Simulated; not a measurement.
Reactions of C3H4O2Si (`C#C[SiH2]C(=O)O`).

Gas-phase electronic energies from the program, PBE0-D4/def2-TZVP geometries. CCSD(T)/CBS adds triple-zeta CCSD(T) − MP2 to the extrapolated MP2 energy (def2 sets, frozen cores). This one scheme is used for every species, atoms too. No spin–orbit coupling; open shells (•) take unrestricted orbitals. Spin–orbit coupling would lower the free atoms: a little for C, O, Si. Each species was taken in one conformer, which may not be the lowest.

(1) Order these by ΔE at CCSD(T)/CBS, lowest first. (An estimate is asked.)
A. `C#C[SiH2]C(=O)O` + PH₃ → `C#C[SiH2]P` + `O=CO`
B. `C#C[SiH2]C(=O)O` → `C#C[SiH3]` + carbon dioxide
C. `C#C[SiH2]C(=O)O` + H₂S → `C#C[SiH2]S` + `O=CO`
D. `C#C[SiH2]C(=O)O` + `[SiH3]S` → `C#C[SiH2]S[SiH3]` + `O=CO`
E. `C#C[SiH2]C(=O)O` + `BO` → `BO[SiH2]C#C` + `O=CO`
F. `C#C[SiH2]C(=O)O` → 3 C• + 4 H• + 2 O• + Si•

Largest T1 diagnostic: 0.018, for `O=C=O`.

## Answers

(1) E (-101.9 kJ/mol), D (-82.7 kJ/mol), C (-70.9 kJ/mol), A (-36.6 kJ/mol), B (-22.5 kJ/mol), F (+4207.7 kJ/mol).

Wall times of runs on species here: PBE0-D4/def2-TZVP vibrational analysis (11 runs), 2.9 s to 2.9 min each. They ran on 2 to 4 threads of various AMD EPYC, Arm Neoverse and Intel Xeon processors (where recorded). Some shared hosts; development build.
